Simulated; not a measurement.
Computed with LC-ωPBE/cc-pVTZ // PBE0-D3(BJ)/def2-TZVP.

Input:
```yaml
crystal:
  periodic: [false, false, false]
  atoms:
    - { symbol: C, position_ang: [1.266252, -0.138035, -0.252416] }
    - { symbol: Si, position_ang: [-0.514856, 0.009924, 0.021602] }
    - { symbol: H, position_ang: [2.319096, -0.018058, -0.052488] }
    - { symbol: H, position_ang: [-0.893787, -0.561834, 1.343967] }
    - { symbol: H, position_ang: [-1.239376, -0.729751, -1.044701] }
    - { symbol: H, position_ang: [-0.93733, 1.437752, -0.015963] }
basis:
  gaussian: { orbitals: cc-pVTZ }
hamiltonian:
  xc: lc_wpbe
magnetization:
  spin_polarized: true
  initial_magnetization: 2
```

Output:

```
WARN dft: RAYON_NUM_THREADS=2 ignored (pool sized by the plan → 2); use --threads N
Functional definition: LC-wPBE
679 factors; their error is unknown
242 factors; integrals over basis functions are off by at most 2.8e-5 eV
mean field evaluation 1: about -8972.1642 eV, gradient 1.3e1 eV
mean field evaluation 2: about -8973.1193 eV, gradient 7.5e0 eV
mean field evaluation 4: about -8973.4814 eV, gradient 3.8e-1 eV
mean field evaluation 8: about -8973.4577 eV, gradient 1.2e-1 eV
mean field evaluation 16: about -8973.4578 eV, gradient 5.4e-5 eV
mean field -8973.45776551 eV, -329.7684904544 hartree, gradient 5.4e-5 eV, S^2 2.010678; 0 other end points of the search recorded, 0 dependent functions left out
reference -8973.45776552 eV, -329.7684904547 hartree; 13, 11 occupied and 107, 109 virtual orbitals, 679 factors
Total energy: -8973.45776552 eV, -329.7684904547 hartree
```
